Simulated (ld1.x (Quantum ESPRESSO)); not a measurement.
# Configuration tests for americium (Am) (TM)

americium (Am), norm-conserving Troullier–Martins (Kleinman–Bylander form), made with ld1.x (Quantum ESPRESSO) 7.5 (BLYP, scalar-relativistic). Core [Xe] 4f14 5d10 5f6, reference 6s2 6p6 6d1 7s1.5 7p0.5. Waves: 6s (bound): rc 1.55 bohr; 6p (bound): rc 2.45 bohr; 6d (bound): rc 3.60 bohr. Local part: the d channel. Core correction: Bessel-smoothed model core, default radius (core density twice the valence density).

Occupied shells without a wave of their own: 7p, 7s. They enter only through the test configuration that unscreens the potential, and ld1.x also counts them in the model core charge.

Energies are relative to the spin-unpolarised reference configuration 6s2 6p6 6d1 7s1.5 7p0.5; without spin polarisation the order of configurations can differ from experiment.

ld1.x takes every shell without a wave as core, so the model core holds the 7p, 7s electrons as well and exchange and correlation see them twice. This cancels in the reference configuration, but the file is broken for other ones, and its errors say nothing about a proper core correction.

```json
{"valence configuration": "6s2 6p6 6d1 7s2 7p0", "charge": "0", "ΔE all-electron (eV)": "-1.695", "error AE − PS (meV)": "+507"}
{"valence configuration": "6s2 6p6 6d1 7s1 7p0", "charge": "+1", "ΔE all-electron (eV)": "5.275", "error AE − PS (meV)": "-853"}
{"valence configuration": "6s2 6p6 6d1 7s0 7p0", "charge": "+2", "ΔE all-electron (eV)": "18.000", "error AE − PS (meV)": "-3405"}
{"valence configuration": "6s2 6p6 6d2 7s0 7p0", "charge": "+1", "ΔE all-electron (eV)": "7.343", "error AE − PS (meV)": "-2296"}
{"valence configuration": "6s2 6p6 6d1 7s0 7p1", "charge": "+1", "ΔE all-electron (eV)": "9.682", "error AE − PS (meV)": "-2574"}
{"valence configuration": "6s2 6p6 6d1 7s1.5 7p0", "charge": "+0.5", "ΔE all-electron (eV)": "1.112", "error AE − PS (meV)": "-61"}
{"valence configuration": "6s2 6p5 6d1 7s2 7p0", "charge": "+1", "ΔE all-electron (eV)": "28.001", "error AE − PS (meV)": "+661"}
```

Levels in the configuration 6s2 6p6 6d1 7s0 7p0:

```json
{"level": "6s", "all-electron (eV)": "-67.619", "pseudo (eV)": "-70.002"}
{"level": "6p", "all-electron (eV)": "-38.825", "pseudo (eV)": "-40.844"}
{"level": "6d", "all-electron (eV)": "-14.469", "pseudo (eV)": "-15.798"}
```

These tests converged, but a pseudo level misses the all-electron one widely, so the file describes the atom poorly there or has found another state: 6s2 6p6 6d1 7s0 7p0: empty 7s by 3.4 eV; 6s2 6p6 6d2 7s0 7p0: empty 7s by 2.4 eV; 6s2 6p6 6d1 7s0 7p1: empty 7s by 2.6 eV.

The potential misses its own reference levels by up to 1.2 eV, so it is not fit for use.

The calculation behind this took 2.1 s (wall time) on one thread (processor not recorded).
